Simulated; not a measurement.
Cost and result for the atomization energy of `CC[SiH2]F` (11 atoms, 10 bonds).

```xyz
11

C     0.5036   -0.7497    1.0969
C     0.6520    0.2858   -0.0159
Si   -0.8976    0.5569   -1.0067
F    -1.3386   -0.8265   -1.6925
H     0.2296   -1.7274    0.6944
H     1.4343   -0.8720    1.6559
H    -0.2728   -0.4606    1.8100
H     0.9459    1.2588    0.3973
H     1.4538   -0.0003   -0.7058
H    -2.0238    0.9896   -0.1383
H    -0.6864    1.5454   -2.0953
```

Charge 0, multiplicity 1. Geometry: relaxed with PBE0-D4/def2-TZVP. It is one conformer, not always the lowest. Program: an electronic-structure code. Hardware: A = 2 threads of an AMD EPYC 7R13 on a shared host; B = 2 threads of an AMD EPYC 7R13 on a shared host and a share of an NVIDIA H100 80 GB. Times are those of one run each, without the atoms' runs, and a repeat can differ threefold. Electronic energies, without spin–orbit coupling; frozen cores. CCSD(T)/CBS extrapolates def2-TZVPP and def2-QZVPP, and its time is that of the two runs behind it. T1 = 0.010. B3LYP takes the VWN-RPA correlation (the form of Gaussian; ORCA's B3LYP/G). HSE06 is the plane-wave form, built on full-range PBE exchange.

CCSD(T)/CBS is a level of theory with its own doubt, some kJ/mol a heavy atom from the limit and from the frozen cores, so smaller differences don't rank the functionals.

| level | functions | wall time | atomization (kcal/mol) | difference from CCSD(T)/CBS | per bond |
| --- | --- | --- | --- | --- | --- |
| revPBE-D4/def2-TZVPP [A] | 233 | 2.1 s | 965.7 | -15.0 | -1.5 |
| PBE-D4/def2-TZVPP (with forces) [A] | 233 | 2.8 s | 984.9 | 4.2 | 0.4 |
| PBE0-D4/def2-TZVPP [A] | 233 | 3 s | 975.7 | -5.0 | -0.5 |
| HSE06-D4/def2-TZVPP [A] | 233 | 3.6 s | 976.2 | -4.5 | -0.5 |
| CCSD(T)/def2-SVP [A] | 95 | 4.2 s | 929.4 | -51.3 | -5.1 |
| r2SCAN-D4/def2-TZVPP (with forces) [A] | 233 | 4.6 s | 979.4 | -1.3 | -0.1 |
| B3LYP-D4/def2-TZVPP (with forces) [A] | 233 | 4.9 s | 978.3 | -2.4 | -0.2 |
| r2SCANh-D4/def2-TZVPP [A] | 233 | 4.9 s | 975.6 | -5.1 | -0.5 |
| ωB97X-V/def2-TZVPP [A] | 233 | 7.5 s | 981.6 | 0.9 | 0.1 |
| CCSD(T)/def2-TZVPP [B] | 233 | 7.5 s | 958.8 | -21.9 | -2.2 |
| ωB97M-V/def2-TZVPP (with forces) [A] | 233 | 12 s | 981.0 | 0.3 | 0.0 |
| CCSD(T)/def2-QZVPP [B] | 451 | 43 s | 971.9 | -8.8 | -0.9 |
| CCSD(T)/CBS(def2) | – | 50 s | 980.7 | 0.0 | 0.0 |

From r2SCAN to r2SCAN0 (25 % exact exchange), in def2-TZVPP and without D4, the atomization energy moves by −9.2 kcal/mol: exact exchange takes away binding that semilocal exchange gives to molecules. The D4 term adds +6.9 kcal/mol with B3LYP and +3.6 kcal/mol with PBE0; it sums over pairs of atoms, weighted by their polarisabilities, and B3LYP, whose exchange is more repulsive, gets the larger term. In def2-TZVPP, CCSD(T) changes the Hartree–Fock value by +207.8 kcal/mol (the triples alone add +9.6 kcal/mol) and MP2 changes it by +216.4 kcal/mol; breaking electron pairs costs correlation energy, which Hartree–Fock lacks.
